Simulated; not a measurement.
Species: V+. Configuration: [Ar] 3d4.

Calculated with a radial shooting solver on a logarithmic mesh with Libxc functionals: Dirac Kohn-Sham, PBE, spin-unpolarised, spherical densities, point nucleus; open shells fill j = l - 1/2 first.

Energy parts (Ry):
| part | energy |
|---|---|
| total | -1897.51472 |
| kinetic | 1917.88719 |
| electron-nucleus | -4514.50064 |
| Hartree | 789.44739 |
| exchange-correlation | -90.34865 |

Orbitals (lengths in bohr, moments of r in powers of bohr; r(max) is where P^2 peaks; r(90%) holds 90 % of the orbital's charge):
| orbital | occ. | eigenvalue (Ry) | r(max) | <1/r> | r(90%) | <r> |
|---|---|---|---|---|---|---|
| 1s1/2 | 2 | -394.4496 | 0.04349 | 22.84 | 0.119 | 0.06643 |
| 2s1/2 | 2 | -44.44407 | 0.2556 | 4.814 | 0.478 | 0.3080 |
| 2p1/2 | 2 | -37.48699 | 0.2065 | 4.750 | 0.448 | 0.2721 |
| 2p3/2 | 4 | -36.96478 | 0.2088 | 4.684 | 0.451 | 0.2749 |
| 3s1/2 | 2 | -5.37478 | 0.8220 | 1.476 | 1.43 | 0.9556 |
| 3p1/2 | 2 | -3.50405 | 0.8450 | 1.345 | 1.58 | 1.024 |
| 3p3/2 | 4 | -3.44447 | 0.8517 | 1.331 | 1.60 | 1.033 |
| 4s1/2 | 0 | -0.69730 | 2.709 | 0.4042 | 4.79 | 3.207 |
| 3d3/2 | 4 | -0.66101 | 0.9192 | 0.9073 | 2.79 | 1.551 |
| 3d5/2 | 0 | -0.65674 | 0.9220 | 0.9035 | 2.81 | 1.558 |
| 4p1/2 | 0 | -0.43024 | 3.409 | 0.3144 | 6.12 | 4.064 |
| 4p3/2 | 0 | -0.42699 | 3.434 | 0.3122 | 6.15 | 4.090 |

The highest occupied level is 3d3/2 at -8.993 eV. The configuration is held as typed, so some empty levels lie below it. The density falls to 0.001 e/bohr^3 at r = 3.69 bohr.

The calculation behind this took 0.12 s (wall time) on one thread (processor not recorded).
